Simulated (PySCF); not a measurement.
Intended: technetium atom (Tc), sextet (core potentials on Tc), PBE0/def2-SVP, TDA run with PySCF.

Here is a job for PySCF.
```python
from pyscf import gto, scf, dft, tdscf

mol = gto.M(
    atom='''
Tc    0.00000000    0.00000000    0.00000000
''',
    basis='def2-svp',
    ecp={'Tc': 'def2-svp'},
    spin=5,
    verbose=3,
)

mf = dft.UKS(mol)
mf.xc = 'pbe0'
mf.kernel()
td = mf.TDA()
td.nstates = 5
td.analyze()
td.kernel()
```

What the program printed (banner, timings and long lists left out):

```
converged SCF energy = -80.6690752494037  <S^2> = 8.7509376  2S+1 = 6.0003125
Traceback (most recent call last):
  File "input.py", line 18, in <module>
    td.analyze()
  File "site-packages/pyscf/tdscf/uhf.py", line 573, in analyze
TypeError: unsupported operand type(s) for *: 'NoneType' and 'float'
```

### Question
Diagnose this run.

### Answer
td.analyze() was called ahead of td.kernel(). The run stops with an error: `TypeError: unsupported operand type(s) for *: 'NoneType' and 'float'`. Mend: kernel first.
```diff
 td.nstates = 5
-td.analyze()
 td.kernel()
+td.analyze(verbose=3)
```
The mended run's SCF converges to -80.66908 Eh. This is a non-spherical 4d⁶5s¹ sextet (four TDA roots lie below 0.4 eV), not the atom's measured 4d⁵5s² (⁶S) ground state.
